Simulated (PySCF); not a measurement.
[RaH2]−: one run

[RaH2]− (doublet). PySCF 2.14.0, UKS PBE0, Ra CRENBL with ECP78, H def2-SVP; non-relativistic Hamiltonian with scalar-relativistic core potentials where named; density fitting; no spin-orbit coupling. Purpose: one electron added, vertical, doublet.

```python
mol = gto.M(atom='''
Ra     0.00000     0.00000    -0.23336
H      1.91578    -0.00000     1.15256
H     -1.91578     0.00000     1.15256''',
    basis={'Ra': 'CRENBL', 'H': 'def2-SVP'},
    ecp={'Ra': 'CRENBL'},
    charge=-1, spin=1)
mf = dft.UKS(mol, xc='PBE0')
mf.grids.atom_grid = (50, 194)
mf = mf.density_fit()  # fitting sets: Ra AutoAux, H def2-universal-JKFIT
mf.conv_tol = 1e-08; mf.max_cycle = 55
mf.kernel(dm0)  # dm0: converged density of the relaxed state
```

Run from Python with OMP_NUM_THREADS=2; the lines above give its settings. Where DIIS fails, smearing, a level shift and second-order steps follow.
It took 0.4 s on 2 threads of Arm Neoverse V1, with other jobs on the host, from an already converged density.

Where do the frontier levels lie, over both spins?

HOMO 0.56 eV, LUMO 2.05 eV. The highest filled level lies above zero, as often for anions with such functionals and bases; it isn't the detachment energy.

What are the Mulliken charges and spins?


| atom | charge (e) | spin (e) |
| --- | --- | --- |
| Ra1 | -0.124 | 0.922 |
| H2 | -0.438 | 0.039 |
| H3 | -0.438 | 0.039 |

How does its energy compare with the relaxed singlet of charge +0 in vacuum?

It lies 0.594 eV lower.

Open shells may have lower solutions than the one found.
